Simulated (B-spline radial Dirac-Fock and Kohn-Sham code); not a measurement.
# 6s photoionisation of Cf near threshold

System: the free californium atom, [Rn] 5f9 7s2 7p1 (not the ground configuration). The computed 6s threshold is 71.24 eV; without correlation, outer thresholds are uncertain by 1 to 2 eV. With an open shell the threshold is an average over the terms of the final ion.

The computed values come from a radial finite-basis atomic code: Dirac-Hartree-Slater photoionisation with all multipoles and Dirac-Fock thresholds. Interchannel coupling and autoionising resonances are not included, so magnitudes near threshold are approximate.

```
kinetic energy (eV)  σ (Mb)      β
                1.5   0.352  -0.05
                1.9   0.343  -0.06
                2.3   0.332  -0.08
                2.9   0.320  -0.11
                3.7   0.306  -0.13
                4.6   0.290  -0.17
                5.7   0.272  -0.21
                7.2   0.253  -0.26
                9.0   0.233  -0.32
               11.2   0.213  -0.39
               14.0   0.192  -0.47
               17.5   0.171  -0.54
               21.9   0.151  -0.63
               27.4   0.128  -0.72
               34.2   0.108  -0.79
               42.8  0.0893  -0.83
               53.5  0.0739  -0.82
               66.9  0.0616  -0.74
               83.7  0.0513  -0.59
              104.7  0.0428  -0.38
              130.9  0.0358  -0.15
              163.6  0.0296   0.09
              204.6  0.0243   0.31
              255.8  0.0199   0.52
              319.9  0.0160   0.72
              400.0  0.0127   0.89
```

The cross section shows no minimum in this range. It is largest at the lowest energy, 0.352 Mb. β ranges from -0.83 (at 42.8 eV) to 0.89.
